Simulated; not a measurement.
Rn I, configuration [Rn] (the NIST ground configuration).

All-electron calculation, scalar-relativistic Kohn-Sham, PBE, spin-unpolarised, spherical densities, finite nucleus; Fermi nuclear charge, rms radius 5.6915 fm; hard spherical wall at 12 bohr. Program: a radial shooting solver on a logarithmic mesh with Libxc functionals.

Energy parts (eV):
| part | energy |
|---|---|
| total | -640756.96 |
| kinetic | 734210.02 |
| electron-nucleus | -1607137.10 |
| Hartree | 243583.74 |
| exchange-correlation | -11413.62 |

Orbitals (lengths in bohr, moments of r in powers of bohr; <r^-3> diverges for s and p1/2):
orbital  occ.  eigenvalue (eV)   <1/r>    <r^-3>
1s          2        -98551.86   109.2         -
2s          2        -17947.94   25.70         -
2p          6        -15225.89   22.18     35840
3s          2        -4401.938   9.515         -
3p          6        -3631.802   8.506      8469
3d         10        -2892.132   7.949     995.1
4s          2        -1049.358   4.123         -
4p          6        -797.0794   3.679      2141
4d         10        -519.3663   3.318     225.4
4f         14        -216.6943   2.951     47.98
5s          2        -201.4263   1.790         -
5p          6        -127.7966   1.543     445.5
5d         10         -46.2763   1.221     34.46
6s          2         -21.8449  0.6949         -
6p          6          -7.7171  0.5156     47.01
7s          0          -0.5899  0.2119         -
6d          0           1.4489  0.1979    0.4057
5f          0           3.6815  0.1410  0.007645

The highest occupied level is 6p at -7.717 eV. The density falls to 0.001 e/bohr^3 at r = 4.57 bohr. Summed over all electrons, <r^2> = 76.27 bohr^2, which gives a Langevin (diamagnetic) susceptibility term of -60.4 x 10^-6 cm^3/mol. The pressure on the wall is 0.0000808 GPa.

The calculation behind this took 0.2 s of wall time on one thread (processor not recorded).
